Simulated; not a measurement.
Tc2+, configuration [Ar] 3d10 4s1.5 4p6 4d5 5p0.5 (fractional occupations, a model configuration).

Calculated with a radial shooting solver on a logarithmic mesh with Libxc functionals: Dirac Kohn-Sham, BLYP, spin-unpolarised, spherical densities, finite nucleus; open shells are shared between the two j in proportion to 2j + 1; Fermi nuclear charge, rms radius 4.4112 fm.

Energy parts (hartree):
total: -4284.48018
kinetic: 4450.51572
electron-nucleus: -10322.20090
Hartree: 1715.59277
exchange-correlation: -128.38777

Orbitals (lengths in bohr, moments of r in powers of bohr):
orbital      occ.  eigenvalue (hartree)     <r^2>
1s1/2           2             -767.4406  0.001586
2s1/2           2             -110.1331   0.02632
2p1/2           2             -101.6324   0.01983
2p3/2           4             -97.28366   0.02118
3s1/2           2             -19.81195    0.1976
3p1/2           2             -16.54474    0.1949
3p3/2           4             -15.81739    0.2049
3d3/2           4             -10.03273    0.1891
3d5/2           6              -9.89287    0.1923
4s1/2         1.5              -3.42634     1.251
4p1/2           2              -2.46337     1.486
4p3/2           4              -2.35185     1.563
4d3/2           2              -0.93073     2.889
4d5/2           3              -0.91849     2.943
5p1/2    0.166667              -0.53274     12.03
5p3/2    0.333333              -0.52007     12.54

The highest occupied level is 5p3/2 at -14.152 eV. The electron density at the nucleus is 1.001e+05 e/bohr^3.

The run behind this took 0.14 s of wall time on one thread (processor not recorded).
